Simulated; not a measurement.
The numbers below are computed, except where a source is named.
Problem. These are the eigenvalues of the occupied orbitals of an atom or ion with whole-number occupations (eV). Level of theory: scalar-relativistic Kohn-Sham, LDA (Slater exchange, Perdew-Wang correlation), spin-unpolarised, spherical densities, point nucleus (a radial shooting solver on a logarithmic mesh with Libxc functionals).

orbital  eigenvalue
1s        -104217.6
2s        -19196.48
2p        -16181.55
3s        -4800.371
3p        -3953.910
3d        -3169.753
4s        -1215.834
4p        -938.9294
4d        -643.7401
4f        -324.4636
5s        -293.7408
5p        -210.6101
5d        -119.8114
6s         -82.6822
6p         -61.6471

Which element is it, and in what charge state? The configuration may be excited.

Solution. Z = 88, radium, charge +5: Ra5+ in [Hg] 6p3. The list shows which subshells hold electrons but not how many an open one holds; the 1s level, -3829.9 hartree, gives Z - s = 87.5 by -(Z - s)^2/2, which with screening and relativity narrows Z to a few neighbours, and the depths of the outer levels then fix element, charge and occupations together.

Timing: the calculation behind this needed 0.15 s on one thread (processor not recorded).
